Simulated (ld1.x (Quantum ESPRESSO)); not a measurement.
# Scattering properties, ultrasoft potential for Au (Z = 79)

ld1.x (Quantum ESPRESSO) 7.5 input, shortened:

```
&input
   title='Au', zed=79., rel=1, dft='PBE', iswitch=3,
   config='[Xe] 4f14 5d10 6s1 6p0'
 /
 &inputp
   pseudotype=3, tm=.true., lloc=-1, rcloc=2.00,
   nlcc=.true., rcore=1.15
 /
6
6S  1  0   1.00   0.00  1.90  2.10  0.0
6S  1  0   0.00   0.55  1.90  2.10  0.0
5P  2  1   6.00   0.00  1.12  1.18  0.0
6P  3  1   0.00   0.00  1.12  1.18  0.0
5D  3  2  10.00   0.00  2.00  2.45  0.0
5D  3  2   0.00   2.30  2.00  2.45  0.0
 &test
   configts(1)='5p6 5d10 6s1 6p0'
 /
```

The phase is arctan(r·u′/u) with u = r·R(r), unwrapped; energies in Ry, scanned from -6 to 5 Ry. A pole is an energy at which the radial function vanishes at the test radius. The pseudo phase is shifted by a multiple of π to meet the all-electron one at the reference energy, and phase errors are pseudo minus all-electron; the curves can meet again beyond the range given. Levels narrower than the energy grid can be missing from the lists of poles. Where the grid stepped over a known ghost or core level, its pole and its step of π were put in at the level’s energy.

**Question.** For each channel, where are the poles, and over which energies does the pseudopotential scatter like the atom?

**Answer.**

```
channel  radius (bohr)  reference energy (Ry)  poles, all-electron  poles, pseudo  unbroken range about the reference energy with phases within 0.05 rad  phase error 1 Ry above the reference energy (rad)
      s           2.65                  -0.42                 1.43    -3.04, 1.43                                                            -3.0 to 4.6                                             +0.000
      p           2.65                  -0.06          -4.37, 3.10    -4.37, 3.10                                                        the whole range                                             -0.000
      d           2.65                  -0.51                -0.19    -0.15, 4.58                                                            -0.7 to 0.4                                             +0.057
```

A Bessel basis up to 400 Ry misses an occupied level by 0.57 Ry, so cutoffs were not judged. Note: ghost state, extra bound levels that the all-electron valence spectrum of the same l lacks: s at -41.3 eV (other channels not judged).

Phases in the d channel:

| E (Ry) | all-electron | pseudo |
| --- | --- | --- |
| -6.00 | 1.417 | 1.420 |
| -5.74 | 1.414 | 1.417 |
| -5.48 | 1.410 | 1.414 |
| -5.22 | 1.406 | 1.410 |
| -4.96 | 1.402 | 1.406 |
| -4.70 | 1.397 | 1.402 |
| -4.44 | 1.392 | 1.397 |
| -4.18 | 1.386 | 1.392 |
| -3.92 | 1.380 | 1.386 |
| -3.66 | 1.373 | 1.380 |
| -3.40 | 1.365 | 1.373 |
| -3.14 | 1.356 | 1.365 |
| -2.88 | 1.345 | 1.356 |
| -2.62 | 1.333 | 1.345 |
| -2.36 | 1.318 | 1.331 |
| -2.10 | 1.299 | 1.315 |
| -1.84 | 1.273 | 1.292 |
| -1.58 | 1.237 | 1.260 |
| -1.32 | 1.177 | 1.206 |
| -1.06 | 1.056 | 1.096 |
| -0.80 | 0.645 | 0.710 |
| -0.54 | -0.971 | -0.969 |
| -0.28 | -1.505 | -1.492 |
| -0.02 | -1.652 | -1.624 |
| 0.24 | -1.729 | -1.688 |
| 0.50 | -1.787 | -1.730 |
| 0.76 | -1.841 | -1.764 |
| 1.02 | -1.899 | -1.793 |
| 1.28 | -1.970 | -1.823 |
| 1.54 | -2.067 | -1.854 |
| 1.80 | -2.212 | -1.888 |
| 2.06 | -2.450 | -1.928 |
| 2.32 | -2.857 | -1.976 |
| 2.58 | -3.413 | -2.037 |
| 2.84 | -3.875 | -2.116 |
| 3.10 | -4.152 | -2.225 |
| 3.36 | -4.316 | -2.382 |
| 3.62 | -4.419 | -2.618 |
| 3.88 | -4.490 | -2.970 |
| 4.14 | -4.541 | -3.445 |
| 4.40 | -4.581 | -4.014 |
| 4.66 | -4.612 | -5.445 |
| 4.92 | -4.639 | -6.879 |

The calculation behind this took 2.9 s of wall time on one thread (processor not recorded).
